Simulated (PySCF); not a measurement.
Geometry (Å), X unknown:
| atom | x | y | z |
| --- | --- | --- | --- |
| C1 | -1.76 | -0.39 | -0.02 |
| X2 | -0.15 | 1.08 | 0.22 |
| N3 | 1.68 | -0.45 | -0.15 |
| H4 | -2.73 | 0.12 | -0.05 |
| H5 | -1.78 | -1.10 | 0.82 |
| H6 | -1.65 | -0.95 | -0.96 |
| H7 | 0.34 | 1.55 | 1.83 |
| H8 | 0.20 | 2.14 | -1.12 |
| H9 | 1.64 | -0.87 | -1.07 |
| H10 | 2.57 | 0.03 | -0.06 |
| H11 | 1.67 | -1.20 | 0.54 |

Total charge 0, multiplicity 1, PBE0-D3(BJ)/def2-SVP geometry.

GIAO shieldings of the other atoms, PBE0, dyall-v2z on X and pcJ-1 elsewhere, two-component X2C with screened spin–orbit coupling, gas phase (PySCF).

| atoms | spin-free (ppm) | with spin–orbit (ppm) |
| --- | --- | --- |
| N3 | 248.0 | 257.5 |
| C1 | 197.4 | 195.5 |
| H4/H5/H6 | 31.72 | 31.63 |
| H7/H8 | 26.31 | 24.00 |
| H9/H10/H11 | 30.41 | 30.40 |

The difference holds spin–orbit coupling.

Task: What is X, and roughly what is its own shielding with spin–orbit coupling?

Result: X is indium (In); σ = 3652 ppm at X2. The compound is `[CH3][InH2-][NH3+]`, CH₈InN.

Timing: of two timed runs behind this (PBE0/pcJ-1 In:dyall-v2z NMR shielding; inputs of 11 atoms), the shorter needed 42 s of wall time and the longer 2.1 min, on one thread of Arm Neoverse V2. The hosts were shared with other jobs.
